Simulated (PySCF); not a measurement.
A homologous series of growing length: n-germane methyl/methyl. Gas-phase values, no solvent. One relaxed conformer stands for each flexible species; it need not be the lowest. Strings in code marks are SMILES.

Calculation: TPSSh-D3(BJ)/def2-TZVP // PBE0-D3(BJ)/def2-SVP (PySCF 2.14.0). 

| n | species | HOMO (eV) |
|---|---|---|
| 2 | `[CH3][GeH2][GeH2][CH3]` (C–Ge–Ge–C torsion 179°) | -7.04 |
| 3 | `[CH3][GeH2][GeH2][GeH2][CH3]` (C–Ge–Ge–Ge torsion 180°, Ge–Ge–Ge–C torsion 180°) | -6.84 |
| 4 | `[CH3][GeH2][GeH2][GeH2][GeH2][CH3]` | -6.64 |
| 5 | `[CH3][GeH2][GeH2][GeH2][GeH2][GeH2][CH3]` | -6.51 |
| 6 | `[GeH2]([GeH2][GeH2][GeH2][CH3])[GeH2][GeH2][CH3]` | -6.42 |

Question: Fit the HOMO to a + b/n by least squares and give the limit of the infinite chain.

Answer: a = -6.15 eV and b = -1.86 eV, with a largest residual of 0.07 eV. The limit a is a rough one, since such series level off at large n.
